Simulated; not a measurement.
Results of a calculation; reference values are marked as such.
Species: Ir2+. Configuration: [Xe] 4f14 5d7.

Level of theory: Dirac Kohn-Sham, PBE, spin-unpolarised, spherical densities, point nucleus; open shells are shared between the two j in proportion to 2j + 1 (a radial shooting solver on a logarithmic mesh with Libxc functionals).

Energy parts (eV):
| part | energy |
|---|---|
| total | -485914.33 |
| kinetic | 553933.43 |
| electron-nucleus | -1218438.81 |
| Hartree | 188072.91 |
| exchange-correlation | -9481.87 |

Orbitals (lengths in bohr, moments of r in powers of bohr; r(max) is where P^2 peaks; r(90%) holds 90 % of the orbital's charge):
| orbital | occ. | eigenvalue (eV) | r(90%) | <r> | r(max) | <1/r> |
|---|---|---|---|---|---|---|
| 1s1/2 | 2 | -76039.01 | 0.0318 | 0.01743 | 0.01081 | 92.26 |
| 2s1/2 | 2 | -13305.98 | 0.114 | 0.07295 | 0.06249 | 22.58 |
| 2p1/2 | 2 | -12745.13 | 0.100 | 0.06017 | 0.04620 | 22.53 |
| 2p3/2 | 4 | -11117.31 | 0.111 | 0.06848 | 0.05336 | 18.59 |
| 3s1/2 | 2 | -3125.397 | 0.279 | 0.1899 | 0.1759 | 8.288 |
| 3p1/2 | 2 | -2874.520 | 0.271 | 0.1801 | 0.1644 | 8.198 |
| 3p3/2 | 4 | -2518.089 | 0.292 | 0.1954 | 0.1790 | 7.175 |
| 3d3/2 | 4 | -2099.958 | 0.265 | 0.1705 | 0.1397 | 7.071 |
| 3d5/2 | 6 | -2022.950 | 0.271 | 0.1752 | 0.1437 | 6.835 |
| 4s1/2 | 2 | -680.6184 | 0.608 | 0.4232 | 0.3977 | 3.496 |
| 4p1/2 | 2 | -574.8175 | 0.620 | 0.4267 | 0.3965 | 3.385 |
| 4p3/2 | 4 | -490.5216 | 0.668 | 0.4604 | 0.4268 | 3.030 |
| 4d3/2 | 4 | -317.3018 | 0.706 | 0.4719 | 0.4211 | 2.822 |
| 4d5/2 | 6 | -301.6568 | 0.722 | 0.4831 | 0.4306 | 2.739 |
| 4f5/2 | 6 | -81.3989 | 0.862 | 0.5314 | 0.3927 | 2.333 |
| 4f7/2 | 8 | -78.2797 | 0.875 | 0.5391 | 0.3974 | 2.300 |
| 5s1/2 | 2 | -115.4149 | 1.40 | 0.9791 | 0.8918 | 1.391 |
| 5p1/2 | 2 | -82.2474 | 1.55 | 1.065 | 0.9477 | 1.263 |
| 5p3/2 | 4 | -68.6816 | 1.69 | 1.163 | 1.029 | 1.135 |
| 5d3/2 | 2.8 | -25.1988 | 2.45 | 1.592 | 1.272 | 0.8202 |
| 5d5/2 | 4.2 | -23.8815 | 2.54 | 1.648 | 1.311 | 0.7906 |
| 6s1/2 | 0 | -21.4782 | 3.70 | 2.560 | 2.258 | 0.4975 |
| 6p1/2 | 0 | -15.0693 | 4.45 | 3.063 | 2.673 | 0.4112 |
| 6p3/2 | 0 | -13.6927 | 4.80 | 3.314 | 2.922 | 0.3777 |

The highest occupied level is 5d5/2 at -23.881 eV. Summed over all electrons, <r^2> = 42.63 bohr^2, which gives a Langevin (diamagnetic) susceptibility term of -33.8 x 10^-6 cm^3/mol.

The calculation behind this took 0.27 s of wall time on one thread (processor not recorded).
